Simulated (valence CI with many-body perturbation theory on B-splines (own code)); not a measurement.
## Hyperfine factors and g values of Lv XLV

Level of theory: valence CI with perturbative core correlation (CI+MBPT): four valence electrons over a frozen Dirac-Fock core [Xe] 4f14, radial functions for each j: 7 s, 7 p, 8 d, 6 f, 4 g, 1 h, with the one-electron correlation potential Σ1, the two-electron term Σ2, the three-electron term Σ3, Breit, model QED; selected CI, second order for the rest, scaled by the run's own slope (own B-spline code, finite nucleus).

The last digits are not significant, and no measured levels were compared; by estimate large intervals hold to a few tenths of a per cent, small ones and those within an open d or f shell to about a per cent. Excitations out of the core, of the other parity, are not computed and may begin above about 143 eV (a cautious bound); beyond it only levels of the ground parity were kept, without lifetimes. The start configuration was taken from a lighter ion of the sequence.

A/g_I is the dipole constant over the nuclear g factor μ/I (μ in nuclear magnetons, uniformly magnetised nucleus), B/Q the quadrupole constant per barn. Both hold the static response of the core; the bare values leave it out. Large factors of s and p1/2 electrons are usually good to 5 to 10 %; those of open d and f shells near neutrality can be off by tens of per cent, and small factors of p3/2, d and f electrons come from cancelling terms and can be off by a factor of two or in sign, in half-filled shells by more. B is blank for J = 1/2, where it vanishes, and for nearly pure S terms. Energies count from the lowest level. Levels with J = 0 are left out.

Levels are named by their leading jj configuration (3d3/2^4 stands for four electrons in 3d with j = 3/2), which in mixed levels can hold well under half, so a name can repeat and another be missing. Letters in brackets count levels of one name in rising energy.

```csv
Level,E (cm⁻¹),g,A/g_I (MHz),A/g_I bare,B/Q (MHz/b),B/Q bare
(5d3/2^3 5d5/2) J=1,375920,1.497,-12600,-6570,7500,6480
(5d3/2^3 5d5/2) J=4,412620,1.053,24200,27700,-4290,-5980
(5d3/2^3 5d5/2) J=2,421230,1.173,14300,18600,38600,35600
(5d3/2^3 5d5/2) J=3,429210,1.093,21100,25000,29500,26500
(5d3/2^2 5d5/2^2) J=2 [a],775040,1.353,-2190,2380,16300,15000
(5d3/2^2 5d5/2^2) J=4 [a],788210,1.135,17500,21600,-17600,-17400
(5d3/2^2 5d5/2^2) J=3 [a],791240,1.200,11700,15900,5750,5080
(5d3/2^2 5d5/2^2) J=5,803910,1.086,21000,24500,24200,21500
(5d3/2^2 5d5/2^2) J=6,815030,1.067,22900,26500,31500,27900
(5d3/2^2 5d5/2^2) J=1,816400,1.027,27200,31000,6410,5590
(5d3/2^2 5d5/2^2) J=3 [b],823300,1.042,25600,29300,4330,3890
(5d3/2^2 5d5/2^2) J=4 [b],829210,1.036,25200,28400,-2860,-1890
(5d3/2^2 5d5/2^2) J=2 [b],831770,1.067,22900,26400,18200,16700
(5d3/2^2 5d5/2^2) J=2 [c],866260,0.960,32400,35600,-6840,-6700
(5d3/2^2 5d5/2^2) J=4 [c],879740,1.171,14400,18700,47900,43700
(5d3/2^2 5d5/2^2) J=2 [d],915890,1.078,22600,26400,-24100,-21700
(5d3/2 5d5/2^3) J=4 [a],1189500,1.188,12500,16600,-34800,-32500
(5d3/2 5d5/2^3) J=3 [a],1191200,1.243,6940,10900,6580,6800
(5d3/2 5d5/2^3) J=1 [a],1204900,1.081,19300,21600,9710,8140
(5d3/2 5d5/2^3) J=5,1213000,1.138,17000,20900,-21500,-20100
(5d3/2 5d5/2^3) J=6,1216100,1.090,20600,24100,43600,40800
(5d3/2 5d5/2^3) J=2 [a],1232100,1.052,24600,28200,21700,18900
(5d3/2 5d5/2^3) J=3 [b],1238300,1.086,21100,24700,7900,8520
(5d3/2 5d5/2^3) J=1 [b],1275400,1.379,-1990,3960,-21300,-19000
(5d3/2 5d5/2^3) J=3 [c],1278000,1.059,23400,26800,39600,35400
(5d3/2 5d5/2^3) J=4 [b],1280500,1.055,23700,27000,41400,38700
(5d3/2 5d5/2^3) J=2 [b],1286900,1.121,18400,22200,-54000,-49200
(5d5/2^4) J=4,1620600,1.179,12800,16600,-32400,-28800
(5d5/2^4) J=2,1643700,1.158,13700,16900,24100,21500
```

The run behind this needed 72 s of wall time on one thread of Intel Xeon at 2.3 GHz. The host was shared, so the time is rough.
